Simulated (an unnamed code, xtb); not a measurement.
## Ranking isomers of C2H7NSSi2

3 gas-phase structures of C2H7NSSi2, from a drawn sample of its isomers (lower ones may exist). Each was relaxed with GFN2-xTB; where two conformers were screened, the lower at r2SCAN-D4/def2-SVP//GFN2-xTB is listed:

A. `C[Si@H](C#N)S[SiH3]`, a singlet
B. `N#CCS[SiH2][SiH3]`, a singlet
C. `C#C[SiH2]S[SiH2]N`, a singlet

Problem. Estimate their order in r2SCAN-D4/def2-SVP//GFN2-xTB energy at these geometries, lowest first.

Solution. Calculated order at r2SCAN-D4/def2-SVP//GFN2-xTB: A (0.000), C (0.986), B (1.772) eV.

Energies above the lowest of each column, in eV; the last columns are at r2SCAN-D4/def2-SVP geometries and were run for some of them only (a dash: not run or not comparable):

```tsv
structure	GFN2-xTB	HF/STO-3G	r2SCAN-D4/def2-SVP//GFN2-xTB	r2SCAN-D4/def2-SVP	CCSD(T)/def2-SVP + ΔMP2/def2-TZVPP
A	0.000	0.000	0.000	0.000	0.000
C	0.151	2.307	0.986	0.979	0.859
B	0.760	1.655	1.772	–	–
```

Every level run on A puts it lowest or level with the lowest. Some further structures that were screened fall inside this span and aren't listed. Flexible structures stand in one conformer each, not always the lowest. Frequencies (GFN2-xTB) were run for A, C alone. The ΔMP2 step shifts differences by up to 0.294 eV, which makes them less sure. ΔMP2 is the change of the MP2 energy from the smaller to the larger basis.

Programs: unnamed code, xtb 6.7.1.

Wall times with 13 atoms in the input: unnamed code (12 runs), 0.18 to 47 s each. They ran on 4 threads of Arm Neoverse V1. The hosts were shared with other jobs. The unnamed code was a development build.
